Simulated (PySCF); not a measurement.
PySCF input:

```python
from pyscf import gto, scf, dft

mol = gto.M(
    atom='''
    N    -0.00000000   -0.00000000   -1.26217169
    C    -0.00000000   -0.00000000   -0.04055002
    O     0.00000000    0.00000000    1.13481274
    ''',
    basis='def2-tzvpd',
    charge=0,
    spin=1,
    symmetry='C2v',
    verbose=4,
)

mf = dft.UKS(mol, xc='tpssh').density_fit(auxbasis='def2-universal-jkfit')
mf.grids.level = 3
mf.conv_tol = 1e-9
mf.max_cycle = 100
mf.max_memory = 1500
mf.kernel()
if not mf.converged:
    mf = mf.newton()
    mf.kernel(mf.make_rdm1())
mf.analyze()
```

Task: Which total energy does the run end on?

Result: -168.07703 Eh (TPSSh/def2-TZVPD).
